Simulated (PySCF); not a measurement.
From computed data to an observable: entropy of an ideal gas

B(H)3(OH2) (BH₅O), SMILES B.O (of its parts, which are bonded in the computed structure), neutral, multiplicity 1.

Coordinates come from a B3LYP-D3(BJ)/def2-TZVP optimisation.

B3LYP-D3(BJ)/def2-TZVP in PySCF 2.14.0 gives the harmonic wavenumbers 163, 438, 588, 635, 932, 1008, 1184, 1193, 1195, 1627, 2478, 2547, 2577, 3747, 3842 cm⁻¹ and the rotational temperatures 4.1879, 0.8452, 0.8213 K. The molar mass is 31.85 g/mol, the symmetry number 1, the spin multiplicity 1.

### Question
Work out the entropy at 298.15 K and 1 atm in the rigid-rotor, harmonic-oscillator model.

### Answer

Translation (Sackur–Tetrode at 1 atm): S = R[1.5 ln M + 2.5 ln T − 1.16487] = 151.9 J/(mol K).
Rotation: q = (√π/σ) T^1.5/√(θA θB θC) = 5350, S = R[ln q + 3/2] = 83.9 J/(mol K).
Vibration: with u = 1.4388 ν/T, each mode gives R[u/(e^u − 1) − ln(1 − e^−u)]:
| ν (cm⁻¹) | modes | u | S (J/(mol K)) |
|---|---|---|---|
| 163 | 1 | 0.79 | 10.52 |
| 438 | 1 | 2.11 | 3.48 |
| 588 | 1 | 2.84 | 1.97 |
| 635 | 1 | 3.06 | 1.65 |
| 932 | 1 | 4.50 | 0.51 |
| 1008 | 1 | 4.86 | 0.38 |
| 1184 | 1 | 5.71 | 0.18 |
| 1193 | 1 | 5.76 | 0.18 |
| 1195 | 1 | 5.77 | 0.18 |
| 1627 | 1 | 7.85 | 0.03 |
The stiffer modes add less than 0.005 each. Sum 19.1 J/(mol K).
Spin: R ln 1 = 0.0 J/(mol K).
Total 254.8 J/(mol K); the program's own thermochemistry gives 254.8. Translation makes up 60 % and vibration 7 %. Anharmonicity, hindered rotation and orbital degeneracy are left out.
